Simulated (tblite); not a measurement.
Question: What does the GFN2-xTB structure of `CS[Si@@H](C)[SiH2]O[SiH3]` look like in three dimensions?

Answer: 
Z-matrix in Å and degrees, rows numbered from 1:
```
C 
S   1  1.8180
Si  2  2.1678  1  100.05
C   3  1.9137  2  108.57  1    54.18
Si  3  2.2986  2  107.90  1   178.08
O   5  1.6246  3  101.77  2  -176.45
Si  6  1.6160  5  165.76  3   131.22
H   1  1.0852  2  109.63  3    52.17
H   1  1.0851  2  109.50  3   -69.34
H   1  1.0847  2  106.98  3   171.53
H   3  1.4787  2  103.05  1   -57.34
H   4  1.0882  3  111.29  2    51.73
H   4  1.0880  3  112.62  2   -69.27
H   4  1.0865  3  110.00  2   170.82
H   5  1.4678  3  116.70  2   -60.50
H   5  1.4656  3  116.92  2    69.73
H   7  1.4594  6  105.07  5   151.37
H   7  1.4633  6  106.12  5   -89.44
H   7  1.4601  6  108.67  5    30.59
```

Si5 (oxygen-bound silicon) is distorted tetrahedral (angles from 101.8° to 116.9°). Si7 (oxygen-bound silicon) is distorted tetrahedral (angles from 105.1° to 112.6°). Si3 (SiH silicon) is distorted tetrahedral (angles from 103.1° to 117.2°).

Computed geometry: GFN2-xTB, gas phase.

Point group: C1 (no symmetry element, even within 0.4 Å). Its lowest GFN2-xTB frequency is 13i cm⁻¹, too small to tell a flat minimum from a shallow saddle. One conformer, not necessarily the lowest (C1–S2–Si3–C4 54°, S2–Si3–Si5–O6 -176°).

Wall times with 19 atoms in the input: GFN2-xTB harmonic vibrations run, 0.81 s; GFN2-xTB geometry optimisation, 1.8 s. They ran on one thread of Arm Neoverse V2. The times give a sense of scale, and aren't a controlled comparison. The hosts were shared, so the times are rough.
